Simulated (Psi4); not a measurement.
Input for Psi4:
```
memory 2 GB

molecule mol {
0 2
C     1.532999    0.714509   -0.079825
C     0.060960    0.703789   -0.227148
S    -0.805172   -0.736694    0.183518
H    -2.028457   -0.249353   -0.032406
H    -0.412016    1.361714   -0.934643
H     1.879380    1.727720    0.127027
H     1.836955    0.060930    0.735667
H     2.043143    0.376296   -0.990087
}

set {
  basis 3-21g
  reference uhf
  puream false
}

energy('ccsd')
print_variables()
```

Problem. What does this run give for the coupled-cluster correlation energy (without the perturbative part), number of basis functions, MP2 correlation energy, nuclear repulsion energy, SCF-reference <S^2>?

Solution. 
- coupled-cluster correlation energy (without the perturbative part) = -0.2654 Eh
- number of basis functions = 41
- MP2 correlation energy = -0.2289 Eh
- nuclear repulsion energy = 100.2777 Eh
- SCF-reference <S^2> = 0.764

These values belong to the state on which the SCF converged, which isn't shown to be the lowest.
